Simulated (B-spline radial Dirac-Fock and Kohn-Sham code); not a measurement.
# Relativistic shifts of the levels of Lr⁵⁹⁺

System: Lr⁵⁹⁺, [Kr] 4d8.

Both columns are ΔSCF binding energies of the configuration average from a B-spline atomic structure program: non-relativistic Hartree-Fock with a point nucleus, and Dirac-Fock with a finite nucleus and the Coulomb interaction alone, averaged over the two j levels with weights 2j+1.

| shell | Hartree-Fock (eV) | Dirac-Fock (eV) | shift (eV) | shift (%) |
| --- | --- | --- | --- | --- |
| 1s | 130948.8 | 157381.4 | +26432.54 | +20.19 |
| 2s | 26065.3 | 33567.7 | +7502.43 | +28.78 |
| 2p | 25382.3 | 28030.7 | +2648.42 | +10.43 |
| 3s | 9154.0 | 11199.5 | +2045.54 | +22.35 |
| 3p | 8823.7 | 9644.0 | +820.32 | +9.30 |
| 4s | 4365.1 | 5074.7 | +709.61 | +16.26 |
| 4p | 4204.1 | 4504.5 | +300.43 | +7.15 |
| 4d | 3921.3 | 3953.8 | +32.49 | +0.83 |

Relativity binds 1s, 2s, 2p, 3s, 3p, 4s, 4p, 4d more strongly, among those listed most of all 2s in relative terms.

Values without a named source are computed, but for edge energies of neutral atoms, which are taken from tables.
